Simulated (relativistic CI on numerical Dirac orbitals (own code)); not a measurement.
**Electric-dipole transitions in No⁶⁴⁺**

These numbers are calculated, not measured: Dirac-Coulomb-Breit CI, orbitals from a KLI potential per configuration, QED by a radiative potential, unscaled Slater integrals (own radial code, finite nucleus).

CI space (outside the closed core [Ar] 3d10): 4s²4p⁶4d², 4s²4p⁶4d4f, 4s²4p⁵4d³, 4s²4p⁵4d²4f, 4s4p⁶4d³, 4s4p⁶4d²4f, 4s²4p⁶4f5s, 4s²4p⁶4d5s, 4s²4p⁶4d5p, 4s²4p⁶4f², 4s²4p⁵4f³, 4s4p⁶4f³, 4s²4p⁶4f5p, 4s²4p⁵4f²5p, 4s4p⁶4f²5p. Double excitations out of closed p, d and f shells are left out; levels of such configurations are missing from the list, as are those of other unlisted configurations, and high levels can miss mixing partners.

```tsv
λ vac (nm)	Lower	Upper	A (s⁻¹)	E lower (eV)	E upper (eV)
2.7224	4s²4p⁶4d² ³F2 [1]	4s²4p⁶4d4f ³G°3 [42]	6.94e+12	0.000	455.423
2.7691	4s²4p⁶4d² ³F3 [3]	4s²4p⁶4d4f ³F°3 [82]	3.24e+12	99.020	546.766
2.7735	4s²4p⁶4d² ³F3 [3]	4s²4p⁶4d4f ³G°4 [80]	2.83e+12	99.020	546.057
2.7784	4s²4p⁶4d² ³P0 [2]	4s²4p⁶4d4f ³D°1 [44]	5.24e+12	14.873	461.115
2.7907	4s²4p⁶4d² ³P2 [4]	4s²4p⁶4d4f ¹D°2 [83]	2.40e+12	105.326	549.610
2.8086	4s²4p⁶4d² ³P2 [4]	4s²4p⁶4d4f ³F°3 [82]	2.79e+12	105.326	546.766
2.8304	4s²4p⁶4d² ¹G4 [6]	4s²4p⁶4d4f ³G°4 [80]	2.48e+12	108.010	546.057
2.8334	4s²4p⁶4d² ¹G4 [6]	4s²4p⁶4d4f ¹H°5 [79]	4.13e+12	108.010	545.597
2.8507	4s²4p⁶4d² ³F2 [1]	4s²4p⁶4d4f ³F°2 [37]	4.19e+12	0.000	434.923
2.8757	4s²4p⁵4d³ ³F°3 [13]	4s²4p⁵4d²4f ³G4 [122]	2.79e+12	276.527	707.678
2.8785	4s²4p⁵4d³ ³D°2 [10]	4s²4p⁵4d²4f ³F3 [117]	2.43e+12	268.823	699.552
2.9818	4s²4p⁶4d² ³F4 [7]	4s²4p⁵4d³ ³D°3 [100]	3.37e+12	203.116	618.914
2.9931	4s²4p⁶4d² ³F3 [3]	4s²4p⁵4d³ ³D°2 [75]	2.59e+12	99.020	513.250
2.9955	4s²4p⁶4d² ¹G4 [6]	4s²4p⁵4d³ ¹F°3 [77]	3.60e+12	108.010	521.911
3.0248	4s²4p⁶4d² ³F4 [7]	4s²4p⁵4d³ ³F°4 [98]	4.23e+12	203.116	613.009
3.0446	4s²4p⁶4d² ³F2 [1]	4s²4p⁵4d³ ³D°1 [35]	2.93e+12	0.000	407.220
3.0959	4s²4p⁶4d² ¹G4 [6]	4s²4p⁵4d³ ³F°4 [74]	1.96e+12	108.010	508.486
3.0974	4s²4p⁶4d² ³F3 [3]	4s²4p⁵4d³ ³F°3 [68]	1.32e+12	99.020	499.308
3.1062	4s²4p⁶4d² ¹D2 [8]	4s²4p⁵4d³ ³P°2 [96]	2.99e+12	208.445	607.591
3.2105	4s²4p⁶4d² ³F4 [7]	4s²4p⁵4d³ ³G°5 [95]	2.24e+12	203.116	589.300
```

Terms are leading LS components. Brackets give the number of a level in order of energy, since labels repeat. The list gives strong lines, with weight on those to low levels, without lines whose two gauges differ by over a factor of 2.5, among the lowest 200 of 1718 levels, so that lines to higher ones, which can be the strongest, are missing. Levels whose partners in the same complex of configurations lie outside the list can be far off, and so can their lines. Rates are taken at the computed energies, electric ones in the length gauge.

At this charge energies of transitions that change n are usually good to better than 1 %, and those within a shell (Δn = 0) to a few per cent.

LS names give the leading component of a level, which can be under half, so a name can repeat, a term be missing and a line seem to break the LS rules.

Run time: the run behind this took 0.96 s of wall time on one thread of Intel Xeon 6975P-C (Granite Rapids). The host was shared, so the time is rough.
